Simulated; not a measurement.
Species: Rf V. Configuration: [Rn] 5f14. All-electron calculation, Dirac Kohn-Sham, revPBE, spin-unpolarised, spherical densities, finite nucleus; Fermi nuclear charge, rms radius 5.95 fm (estimated from 0.836 A^(1/3) + 0.57 fm). Program: a radial shooting solver on a logarithmic mesh with Libxc functionals.

Normalised radial functions P(r) = r R(r) (large component), r in bohr:

```
   r/bohr * 6s1/2 (the largest magnitude, 1.1, reaches the edge; | marks zero)
 0.002069                             |   *
 0.002782                             |   *
  0.00371                             |   *
 0.004988                             |   *
 0.006653                             |  *
 0.008945                             | *
  0.01193                             *
  0.01604                           * |
  0.02139                        *    |
  0.02876                       *     |
  0.03836                         *   |
  0.05158                             *
  0.06879                             |     *
  0.09249                             |       *
   0.1234                             |  *
   0.1659                     *       |
   0.2212                   *         |
    0.295                             |*
   0.3967                             |              *
   0.5291                             |         *
   0.7113                 *           |
   0.9487  *                          |
    1.276    *                        |
    1.701                *            |
    2.287                         *   |
    3.051                            *|
    4.102                             *
```

6s1/2: eigenvalue -115.14 eV, 5 radial nodes at r = 0.0121, 0.0516, 0.134, 0.291, 0.615 bohr, <r> = 1.14 bohr, 90 % of the charge inside 1.62 bohr.

Timing: the calculation behind this took 0.26 s of wall time on one thread (processor not recorded).
